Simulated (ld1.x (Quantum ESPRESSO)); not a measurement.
# Logarithmic derivatives: Pt (Z = 78), PAW

Pt, PAW, made with ld1.x (Quantum ESPRESSO) 7.5 (PBE, fully relativistic). Core [Kr] 4d10 4f14, reference 5s2 5p6 5d9 6s1 6p0. Waves: 5s (bound): rcut 1.35, rcutus 1.45 bohr; 6s (bound): rcut 1.35, rcutus 1.45 bohr; 5p (bound): rcut 1.80, rcutus 1.95 bohr; 6p (bound, empty): rcut 1.80, rcutus 1.95 bohr; 5d (bound): rcut 1.75, rcutus 2.25 bohr; 5d channel at 1.95 Ry: rcut 1.75, rcutus 2.25 bohr. Local part: all-electron potential smoothed inside 1.95 bohr (lloc = -1). Core correction: a·sin(br)/r model core, default radius (core density twice the valence density). Augmentation charge: BESSEL, radius 1.10 bohr.

Open shells are filled in proportion to 2j + 1 (rel_dist='average').

The phase is arctan(r·u′/u) with u = r·R(r), unwrapped; energies in Ry, scanned from -9 to 5 Ry. A pole is an energy at which the radial function vanishes at the test radius. The pseudo phase is shifted by a multiple of π to meet the all-electron one at the reference energy, and phase errors are pseudo minus all-electron; the curves can meet again beyond the range given. Levels narrower than the energy grid can be missing from the lists of poles.

For each channel, where are the poles, and over which energies does the pseudopotential scatter like the atom?

```
channel  radius (bohr)  reference energy (Ry)  poles, all-electron  poles, pseudo  unbroken range about the reference energy with phases within 0.05 rad  phase error 1 Ry above the reference energy (rad)
      s           2.46                  -0.42          -7.46, 2.32    -7.46, 2.11                                                              below 1.8                                             +0.003
   p1/2           2.46                  -0.09          -4.88, 3.70    -4.88, 2.90                                                              below 2.4                                             -0.030
   p3/2           2.46                  -0.05          -3.73, 4.50    -3.73, 2.77                                                              below 0.8                                             -0.080
   d3/2           2.46                  -0.51                -0.02    -0.03, 4.91                                                              below 2.7                                             -0.004
   d5/2           2.46                  -0.42                 0.14     0.13, 4.89                                                              below 2.8                                             -0.003
```

The ghost test of this file was not conclusive.

Phases in the s channel:

```
E (Ry)  all-electron  pseudo
 -9.00         1.423   1.424
 -8.52         1.418   1.418
 -8.04         1.409   1.409
 -7.56         1.358   1.358
 -7.08        -1.726  -1.726
 -6.60        -1.739  -1.739
 -6.12        -1.749  -1.749
 -5.64        -1.760  -1.760
 -5.16        -1.771  -1.771
 -4.68        -1.785  -1.785
 -4.20        -1.801  -1.801
 -3.72        -1.822  -1.822
 -3.24        -1.848  -1.848
 -2.76        -1.885  -1.884
 -2.28        -1.937  -1.937
 -1.80        -2.021  -2.020
 -1.32        -2.175  -2.175
 -0.84        -2.528  -2.527
 -0.36        -3.362  -3.362
  0.12        -4.109  -4.108
  0.60        -4.412  -4.408
  1.08        -4.551  -4.545
  1.56        -4.632  -4.615
  2.04        -4.687  -4.453
  2.52        -4.729  -4.767
  3.00        -4.764  -4.789
  3.48        -4.797  -4.821
  3.96        -4.831  -4.857
  4.44        -4.869  -4.902
  4.92        -4.916  -4.961
```

Cost: the run behind this took 10 s of wall time on one thread (processor not recorded).
